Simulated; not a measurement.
Relaxations of different proposals for one formula. SbFCl. Multiplicity 2 throughout.

Level of theory: PBE-D3(BJ)/def2-TZVP with def2 ECPs, unrestricted as run.

```
      start                                                                                                                                                               first stationary point        final structure  point group  ΔE (kcal/mol)
-  --------  -----------------------------------------------------------------------------------------------------------------------------------------------------------------------------------  ---------------------  -----------  -------------
A    linear  first-order saddle (C∞v; linear; against the end: Cl–Sb 2.48 against 2.36 Å; F–Sb 2.02 against 1.94 Å; sorted bond angles differing by up to 82°, perhaps another electronic state)  same bonds, bent, 98°           Cs            0.0
B  bent 150                                                                                                                                                                              minimum  same bonds, bent, 98°           Cs            0.0
C  bent 120                                                                                                                                                                              minimum  same bonds, bent, 98°           Cs            0.0
D   bent 90                                                                                                                                                                              minimum  same bonds, bent, 98°           Cs            0.0
```

A symmetric start tends to keep its symmetry and may stop on a saddle point; such points were followed down their imaginary modes. ΔE is the electronic energy of the final structure above the lowest one found. Bonds are judged by distance (1.2 times the sum of covalent radii, 1.32 for bridging hydrogen, 1.5 where pieces are held stiffly; atoms across a flat four-ring of two O, N, S or halogen bridges, and doubly bridged s-block atoms, are not joined). An optimiser finds the nearest stationary point, so a lower structure may exist.
Spin–orbit coupling is left out, which matters for heavy atoms.
A: Runs at its linear first point give bends that are not degenerate, as for one component of a Π or Δ state.
